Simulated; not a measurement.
Coulomb parameter of the 5f shell of the americium ion Am2+ in the model configuration [Rn] 5f5.5 7p1.5, as a second difference U = [E(n + 0.5) + E(n - 0.5) - 2 E(n)] / (0.5)^2 with all orbitals relaxed. "Bare": the charge of the atom changes with n. "Screened": the 7p shell takes up the change at fixed total charge, which measures U(5f,5f) + U(7p,7p) - 2 U(5f,7p). Method: Dirac Kohn-Sham, BLYP, spin-unpolarised, spherical densities, finite nucleus; open shells are shared between the two j in proportion to 2j + 1; Fermi nuclear charge, rms radius 5.9048 fm; computed with a radial shooting solver on a logarithmic mesh with Libxc functionals.

| case | configuration | E - E(n) (eV) |
|---|---|---|
| start | [Rn] 5f5.5 7p1.5 | 0.000 |
| bare +0.5 | [Rn] 5f6 7p1.5 | -11.114 |
| bare -0.5 | [Rn] 5f5 7p1.5 | 14.522 |
| screened +0.5 | [Rn] 5f6 7p1 | -5.778 |
| screened -0.5 | [Rn] 5f5 7p2 | 7.134 |

U(bare) = 13.631 eV, U(screened by 7p) = 5.425 eV.

Run times: 5 timed runs behind this took 0.29 to 0.3 s of wall time each (median 0.3 s), on one thread (processor not recorded).
